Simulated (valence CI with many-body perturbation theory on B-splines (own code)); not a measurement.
**E1 transitions of Bk XXXIV**

Computed by configuration interaction combined with many-body perturbation theory (CI+MBPT): four valence electrons over a frozen Dirac-Fock core [Kr] 4d10 4f14, radial functions for each j: 11 s, 11 p, 10 d, 8 f, 5 g, 2 h, with the one-electron correlation potential Σ1 (screened to all orders), the two-electron term Σ2, the three-electron term Σ3, Breit, model QED; selected single and double excitations, second order for the rest, scaled by the run's own slope (own B-spline code, finite nucleus).

The last digits are not significant, and no measured levels were compared; by estimate large intervals hold to a few tenths of a per cent, small ones and those within an open d or f shell to about a per cent. The list stops below the first excitations out of the core.

Lines 1 to 8 of 8 in falling wavelength, among levels below 214.77 eV, chosen from the strongest by gf and those to the six lowest levels. Wavelengths and rates use the calculated energies. Electric multipoles are in the length gauge with retardation, E1 and E2 with the static RPA response of the core. Weak lines are less certain than strong ones. Lines between different terms over intervals too small for the method are left out, as are lines whose strength nearly cancels. The highest levels of a list are the least certain.

Levels are named by their leading jj configuration (3d3/2^4 stands for four electrons in 3d with j = 3/2), which in mixed levels can hold well under half, so a name can repeat and another be missing.

```csv
λ vac (nm),Upper,Lower,A (s⁻¹),log gf,Branch %
77.98,(5s^2 5p3/2^2) J=2,(5s 5p1/2^2 5p3/2) J=1,9.80e+05,-3.35,6.6
56.06,(5s^2 5p3/2^2) J=0,(5s 5p1/2^2 5p3/2) J=1,3.58e+06,-3.77,21.3
48.93,(5s^2 5p3/2^2) J=2,(5s 5p1/2^2 5p3/2) J=2,2.66e+06,-3.32,17.9
16.72,(5s 5p1/2^2 5p3/2) J=2,(5s^2 5p1/2 5p3/2) J=2,1.14e+10,-0.62,46.9
16.10,(5s 5p1/2^2 5p3/2) J=2,(5s^2 5p1/2 5p3/2) J=1,1.30e+10,-0.60,53.1
14.83,(5s 5p1/2^2 5p3/2) J=1,(5s^2 5p1/2 5p3/2) J=2,3.59e+10,-0.45,6.5
14.34,(5s 5p1/2^2 5p3/2) J=1,(5s^2 5p1/2 5p3/2) J=1,9.60e+09,-1.05,1.7
6.749,(5s 5p1/2^2 5p3/2) J=1,(5s^2 5p1/2^2) J=0,5.09e+11,0.02,91.8
```

The calculation behind this took 66 s of wall time on one thread of Intel Xeon 6975P-C (Granite Rapids). The host was shared, so the time is rough.
